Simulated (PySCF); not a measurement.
The aim was a calculation of ClI, triplet, geometry from GFN2-xTB (a higher spin typed on purpose: for a closed-shell molecule this is an excited state) (core potentials on I) with SCAN/def2-SV(P) in PySCF.

Input for PySCF:
```python
from pyscf import gto, scf, dft

mol = gto.Mole()
mol.atom = '''
    Cl   -0.000000   -0.000000   -2.117964
    I     0.000000    0.000000    0.679347
'''
mol.basis = 'def2-sv(p)'
mol.ecp = {'I': 'def2-sv(p)'}
mol.charge = 0
mol.spin = 2
mol.verbose = 4
mol.build()

mf = dft.UKS(mol)
mf.xc = 'scan'
mf.grids.level = 0
mf.kernel()
```

What the program printed (banner, timings and long lists left out):

```
PySCF version 2.14.0

[INPUT] verbose = 4
[INPUT] num. atoms = 2
[INPUT] num. electrons = 42
[INPUT] charge = 0
[INPUT] spin (= nelec alpha-beta = 2S) = 2
[INPUT] symmetry False subgroup None
[INPUT] Mole.unit = angstrom
[INPUT] Symbol           X                Y                Z      unit          X                Y                Z       unit  Magmom
[INPUT]  1 Cl     0.000000000000   0.000000000000  -2.117964000000 AA    0.000000000000   0.000000000000  -4.002371901688 Bohr   0.0
[INPUT]  2 I      0.000000000000   0.000000000000   0.679347000000 AA    0.000000000000   0.000000000000   1.283779773545 Bohr   0.0

nuclear repulsion = 80.3987524594155
number of shells = 18
number of NR pGTOs = 97
number of NR cGTOs = 44
basis = def2-sv(p)
ecp = {'I': 'def2-sv(p)'}

******** <class 'pyscf.dft.uks.UKS'> ********
method = UKS
initial guess = minao
damping factor = 0
level_shift factor = 0
DIIS = <class 'pyscf.scf.diis.CDIIS'>
diis_start_cycle = 1
diis_space = 8
diis_damp = 0
SCF conv_tol = 1e-09
SCF conv_tol_grad = None
SCF max_cycles = 50
direct_scf = True
direct_scf_tol = 1e-13
number electrons alpha = 22  beta = 20
XC library pyscf.dft.libxc version 7.1.2
    S. Lehtola, C. Steigemann, M. J. T. Oliveira, and M. A. L. Marques,  SoftwareX 7, 1–5 (2018)
XC functionals = scan
    J. Sun, A. Ruzsinszky, and J. P. Perdew,  Phys. Rev. Lett. 115, 036402 (2015)
    J. Sun, A. Ruzsinszky, and J. P. Perdew,  Phys. Rev. Lett. 115, 036402 (2015)
radial grids:
    Treutler-Ahlrichs [JCP 102, 346 (1995); DOI:10.1063/1.469408] (M4) radial grids

becke partition: Becke, JCP 88, 2547 (1988); DOI:10.1063/1.454033
pruning grids: <function nwchem_prune>
grids dens level: 0
symmetrized grids: False
atomic radii adjust function: <function treutler_atomic_radii_adjust>
small_rho_cutoff = 0
Set gradient conv threshold to 3.16228e-05
tot grids = 4456
init E= -726.764072223226

cycle= 1 E= -755.642949026673  delta_E= -28.9  |g|= 2.26  |ddm|= 5.94
cycle= 2 E= -753.908964433003  delta_E= 1.73  |g|= 2.69  |ddm|= 8.28

cycle= 3 E= -757.493358351764  delta_E= -3.58  |g|= 0.53  |ddm|= 6.97
cycle= 4 E= -757.397650383733  delta_E= 0.0957  |g|= 0.67  |ddm|= 1.67
cycle= 5 E= -757.696201697081  delta_E= -0.299  |g|= 0.25  |ddm|= 0.714

cycle= 6 E= -757.695032958545  delta_E= 0.00117  |g|= 0.254  |ddm|=  1.2

cycle= 7 E= -757.762861025114  delta_E= -0.0678  |g|= 0.0669  |ddm|= 0.783

cycle= 8 E= -757.767301786902  delta_E= -0.00444  |g|= 0.0201  |ddm|= 0.243

cycle= 9 E= -757.76749174498  delta_E= -0.00019  |g|= 0.0193  |ddm|= 0.102

cycle= 10 E= -757.76784948125  delta_E= -0.000358  |g|= 0.00547  |ddm|= 0.05
cycle= 11 E= -757.767882490713  delta_E= -3.3e-05  |g|= 0.00106  |ddm|= 0.0161
cycle= 12 E= -757.767883544813  delta_E= -1.05e-06  |g|= 0.00195  |ddm|= 0.0129
cycle= 13 E= -757.767886715913  delta_E= -3.17e-06  |g|= 0.00166  |ddm|= 0.00815
cycle= 14 E= -757.767887635827  delta_E= -9.2e-07  |g|= 0.00151  |ddm|= 0.00206

cycle= 15 E= -757.767893417512  delta_E= -5.78e-06  |g|= 0.000703  |ddm|= 0.0164

cycle= 16 E= -757.767893788627  delta_E= -3.71e-07  |g|= 0.000835  |ddm|= 0.00251

cycle= 17 E= -757.76789863552  delta_E= -4.85e-06  |g|= 0.000888  |ddm|= 0.0225

cycle= 18 E= -757.767906438818  delta_E= -7.8e-06  |g|= 0.000824  |ddm|= 0.0722

cycle= 19 E= -757.767906710526  delta_E= -2.72e-07  |g|= 0.00088  |ddm|= 0.0126

cycle= 20 E= -757.767907348287  delta_E= -6.38e-07  |g|= 0.000751  |ddm|= 0.00212

cycle= 21 E= -757.767907316257  delta_E= 3.2e-08  |g|= 0.000717  |ddm|= 0.00252

cycle= 22 E= -757.767907961481  delta_E= -6.45e-07  |g|= 0.000748  |ddm|= 0.0173
cycle= 23 E= -757.76790789377  delta_E= 6.77e-08  |g|= 0.000544  |ddm|= 0.0337

cycle= 24 E= -757.767908567999  delta_E= -6.74e-07  |g|= 0.000301  |ddm|= 0.0301

cycle= 25 E= -757.767908750507  delta_E= -1.83e-07  |g|= 0.000107  |ddm|= 0.00785

cycle= 26 E= -757.767908769576  delta_E= -1.91e-08  |g|= 2.56e-05  |ddm|= 0.00552

cycle= 27 E= -757.767908773794  delta_E= -4.22e-09  |g|= 1.14e-05  |ddm|= 0.00106

cycle= 28 E= -757.767908774409  delta_E= -6.15e-10  |g|= 7.22e-06  |ddm|= 0.000249

Extra cycle  E= -757.767908774192  delta_E= 2.16e-10  |g|= 2.02e-05  |ddm|= 8.13e-05
converged SCF energy = -757.767908774192  <S^2> = 2.0036886  2S+1 = 3.0024581
```

Diagnose this run.

grids.level = 0 is too coarse. The run ends without an error, but with the wrong result: -757.76791 Eh against -757.82962 Eh for the correct input (38.72 kcal/mol). Signs: electrons on the grid 41.993 in place of 42.000. Mend: leave the default.
```diff
 mf.xc = 'scan'
-mf.grids.level = 0
 mf.kernel()
```
